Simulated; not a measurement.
Two members of one family ((X3Ge)2Y), computed with an electronic-structure code in the gas phase. The two geometries come from different levels. Binding counts from free atoms in the multiplicity of their measured ground term, without zero-point energy. The structures are stationary points that may keep the symmetry of their start.

First: (H3Ge)2CH2 (singlet, charge 0, r2SCAN-D4/def2-SVP geometry).

```xyz
11

Ge    0.661   -1.362    0.690
H     0.191   -2.373    1.751
H     1.960   -0.698    1.176
H     0.949   -2.114   -0.620
C    -0.713    0.000    0.387
Ge   -0.220    1.362   -0.929
H     1.035    2.115   -0.458
H     0.080    0.699   -2.283
H    -1.367    2.372   -1.112
H    -0.937    0.497    1.345
H    -1.638   -0.498    0.054
```

```tsv
level	HOMO (eV)	LUMO (eV)	gap (eV)	binding per atom (eV)
PBE-D4/def2-SVP	-7.26	-0.04	7.21	3.04
r2SCAN-D4/def2-TZVP	-7.57	0.06	7.63	3.06
B3LYP-D4/6-31G	-8.18	0.44	8.62	3.01
PBE0-D4/def2-SVP	-8.48	0.75	9.22	3.04
ωB97X-V/def2-TZVP	-10.77	2.27	13.04	3.08
```

Second: (F3Ge)2NMe (singlet, charge 0, PBE-D4/def2-SVP geometry).

```xyz
13

Ge    1.1496   -0.1051   -1.2943
F     0.7068    0.8824   -2.6433
F     1.3093   -1.7294   -1.8804
F     2.6960    0.4563   -0.7627
N    -0.0681   -0.1396    0.0570
C    -0.9072   -1.3354    0.2854
Ge   -0.3227    1.3507    1.0596
F    -1.9953    1.7867    1.1564
F     0.1996    1.1995    2.7010
F     0.5875    2.6077    0.2919
H    -0.5531   -2.1617   -0.3597
H    -1.9735   -1.1378    0.0487
H    -0.8288   -1.6745    1.3404
```

Task: Estimate how these quantities change from the first to the second (second minus first).

Result: 
| level | Δ HOMO (eV) | Δ LUMO (eV) | Δ gap (eV) | Δ binding per atom (eV) |
| --- | --- | --- | --- | --- |
| PBE-D4/def2-SVP | -0.05 | -2.79 | -2.73 | 1.12 |
| r2SCAN-D4/def2-TZVP | -0.26 | -2.84 | -2.58 | 0.96 |
| B3LYP-D4/6-31G | -0.77 | -3.39 | -2.61 | 0.77 |
| PBE0-D4/def2-SVP | -0.48 | -2.59 | -2.11 | 0.94 |
| ωB97X-V/def2-TZVP | -0.69 | -1.98 | -1.29 | 0.96 |

Cost: 19 timed runs behind this (inputs of 11 to 13 atoms) took 0.85 to 25 s of wall time each (median 6.5 s), on 2 to 4 threads of AMD EPYC 7R13 or Arm Neoverse V1, plus one NVIDIA H100 GPU for 7 of the runs. Of these: PBE-D4/def2-SVP single point (2 runs, 11 to 13 atoms), 0.85 to 4.4 s each on 2 to 4 threads; PBE-D4/def2-SVP relaxation (13 atoms), 18 s on one NVIDIA H100 GPU, with 2 threads. This isn't a like-for-like benchmark. The hosts and some GPUs were shared, so the times are rough. The program was a development build.
